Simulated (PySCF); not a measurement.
# Ionisation energy of Am⁶²⁺ by level of theory

Am⁶²⁺ [Ar] 3d10 4s2 4p3 [4p1/2^2 4p3/2^1, M_J = 3/2] → Am⁶³⁺ [Ar] 3d10 4s2 4p2 [4p1/2^2, M_J = 0], as a difference of total energies. Computed with PySCF 2.14 in an uncontracted even-tempered set (16 s from 11 bohr⁻², ratio 2.8; 14 p from 15 bohr⁻², ratio 2.8; 8 d from 26 bohr⁻², ratio 2.8; 4 f from 61 bohr⁻², ratio 3), with the two-component X2C-1e Hamiltonian. Correlated levels: [Ne] frozen; the 78 highest virtual spinors dropped. "Screened" scales the spin-orbit matrix elements by Boettger's factors to mimic the two-electron term; Breit and QED terms are absent.

| method | ionisation energy (eV) |
| --- | --- |
| GHF (spin-free) | 4295.4 |
| GMP2 (spin-free) | 4296.3 |
| GHF (screened spin-orbit) | 4185.4 |
| GMP2 (screened spin-orbit) | 4186.3 |

Breit and QED terms and the two-electron picture change are absent.

The spin-free rows relax to the high-spin LS determinant and lack the spin-orbit shift.

The labels give the starting determinants; with spin-orbit coupling the two ends relaxed to ⟨J²⟩ = 3.75, ⟨L²⟩ = 2.76, ⟨S²⟩ = 1.60 and ⟨J²⟩ = 0.00, ⟨L²⟩ = 1.46, ⟨S²⟩ = 1.46.

For comparison: 4191 ± 15 eV (theoretical estimate listed by NIST; NIST Atomic Spectra Database, ionization energies).
